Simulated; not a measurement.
Species: W+. Configuration: [Xe] 4f14 5d2 6s1 6p2 (not the ground configuration).

All-electron calculation, Dirac Kohn-Sham, HCTH/407, spin-unpolarised, spherical densities, finite nucleus; open shells are shared between the two j in proportion to 2j + 1; Fermi nuclear charge, rms radius 5.3658 fm. Program: a radial shooting solver on a logarithmic mesh with Libxc functionals.

Energy parts (hartree):
part                       energy
total                 -16171.9648
kinetic                18208.6123
electron-nucleus      -40341.5043
Hartree                 6295.2079
exchange-correlation    -334.2807

Orbitals (lengths in bohr, moments of r in powers of bohr; <r^-3> diverges for s and p1/2; r(max) is where P^2 peaks):
| orbital | occ. | eigenvalue (hartree) | <1/r> | r(max) | <r^4> | <r^-3> |
|---|---|---|---|---|---|---|
| 1s1/2 | 2 | -2549.356 | 87.00 | 0.01146 | 5.830e-07 | - |
| 2s1/2 | 2 | -440.6353 | 21.18 | 0.06589 | 0.00008712 | - |
| 2p1/2 | 2 | -421.6381 | 21.15 | 0.04896 | 0.00005242 | - |
| 2p3/2 | 4 | -371.9341 | 17.77 | 0.05579 | 0.00007634 | 16330 |
| 3s1/2 | 2 | -102.0125 | 7.777 | 0.1855 | 0.003217 | - |
| 3p1/2 | 2 | -93.51028 | 7.696 | 0.1737 | 0.002836 | - |
| 3p3/2 | 4 | -82.75247 | 6.820 | 0.1877 | 0.003747 | 3696 |
| 3d3/2 | 4 | -68.37946 | 6.717 | 0.1469 | 0.002539 | 640.1 |
| 3d5/2 | 6 | -66.03477 | 6.510 | 0.1508 | 0.002764 | 544.3 |
| 4s1/2 | 2 | -21.55371 | 3.270 | 0.4210 | 0.07562 | - |
| 4p1/2 | 2 | -18.01781 | 3.161 | 0.4206 | 0.08252 | - |
| 4p3/2 | 4 | -15.52017 | 2.856 | 0.4502 | 0.1092 | 858.5 |
| 4d3/2 | 4 | -9.69505 | 2.643 | 0.4466 | 0.1401 | 130.3 |
| 4d5/2 | 6 | -9.23367 | 2.569 | 0.4560 | 0.1530 | 108.5 |
| 5s1/2 | 2 | -3.51779 | 1.274 | 0.9609 | 2.321 | - |
| 5p1/2 | 2 | -2.45549 | 1.150 | 1.028 | 3.494 | - |
| 5p3/2 | 4 | -2.07973 | 1.046 | 1.109 | 4.825 | 127.4 |
| 4f5/2 | 6 | -1.92387 | 2.113 | 0.4250 | 0.4599 | 19.87 |
| 4f7/2 | 8 | -1.84045 | 2.082 | 0.4300 | 0.4930 | 18.93 |
| 5d3/2 | 0.8 | -0.68906 | 0.7482 | 1.392 | 21.89 | 10.51 |
| 5d5/2 | 1.2 | -0.65285 | 0.7249 | 1.429 | 24.74 | 8.562 |
| 6s1/2 | 1 | -0.58084 | 0.4649 | 2.439 | 106.4 | - |
| 6p1/2 | 0.666667 | -0.37253 | 0.3811 | 2.886 | 238.7 | - |
| 6p3/2 | 1.33333 | -0.33271 | 0.3508 | 3.112 | 323.5 | 13.57 |
| 7s1/2 | 0 | -0.16352 | 0.2028 | 5.984 | 2539 | - |

The highest occupied level is 6p3/2 at -9.054 eV. The electron density at the nucleus is 1.423e+06 e/bohr^3. The density falls to 0.001 e/bohr^3 at r = 4.90 bohr.

Run time: the run behind this took 0.29 s (wall time) on one thread (processor not recorded).
